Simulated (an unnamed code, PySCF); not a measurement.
Precursor series Zr CH3-H. Gas-phase values, no solvent. One relaxed conformer stands for each flexible species; it need not be the lowest.

Quantity: redistribution energy (mixed species minus the weighted end members), in kcal/mol.

Level 1: B3LYP-D3(BJ)/def2-TZVP // PBE-D3(BJ)/def2-SVP (PySCF)
Level 2: PBE-D3(BJ)/def2-TZVP // PBE-D3(BJ)/def2-SVP (PySCF)
Level 3: M06-2X/6-31G* (LANL2DZ on Zr) // PBE-D3(BJ)/def2-SVP (PySCF)
Level 4: HF/def2-TZVPP // PBE-D3(BJ)/def2-SVP (unnamed code)

| species | level 2 | level 3 | level 4 |
|---|---|---|---|
| 1 of 4 CH3 replaced by H: [Zr(CH3)3(H)] | -2.14 | -2.23 | -0.98 |
| 2 of 4 CH3 replaced by H: [Zr(CH3)2(H)2] | -2.94 | -3.19 | -1.47 |

Q: What does level 1 give for each?

A: 
- 1 of 4 CH3 replaced by H: [Zr(CH3)3(H)]: -1.65
- 2 of 4 CH3 replaced by H: [Zr(CH3)2(H)2]: -2.32
